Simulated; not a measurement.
Someone proposes this structure and relaxes it. [IF4]+, start shape: square pyramidal cap; pre-relaxed with B3LYP (VWN5)-D3(BJ)/def2-TZVP with def2 ECPs. The geometry shown is the pre-relaxed one.

```xyz
5

I      0.0000     0.0000     0.5549
F      1.7039     0.0000    -0.1387
F      0.0000     1.7039    -0.1387
F     -1.7039     0.0000    -0.1387
F      0.0000    -1.7039    -0.1387
```
Charge +1, spin multiplicity 1.

Calculation: frozen-core MP2/def2-TZVP with def2 ECPs, restricted as run.

After 5 energy evaluations the energy has fallen by 0.028 eV and the intended bonds are there, in a shape that is square pyramidal with the centre at the apex. The end point (C4v): first-order saddle, 92i cm⁻¹. The lowest imaginary mode moves mainly F2, F3, F4, F5. The symmetry of the start probably held the run here.
Displaced along the imaginary mode, the structure relaxes by a further 0.148 eV and now the bonds are those of the previous point, in a shape that is four-coordinate with largest angles of 164° and 102° (now against before: sorted bond angles differing by up to 33°). The end point (C2v): minimum.

Final geometry:
```xyz
5

I      0.0000     0.0000     0.5506
F      1.3913     0.0000    -0.5766
F      0.0000     1.8212     0.3013
F     -1.3913     0.0000    -0.5766
F      0.0000    -1.8212     0.3013
```

Bonds are judged by distance (1.2 times the sum of covalent radii, 1.32 for bridging hydrogen, 1.5 where pieces are held stiffly; atoms across a flat four-ring of two O, N, S or halogen bridges, and doubly bridged s-block atoms, are not joined).
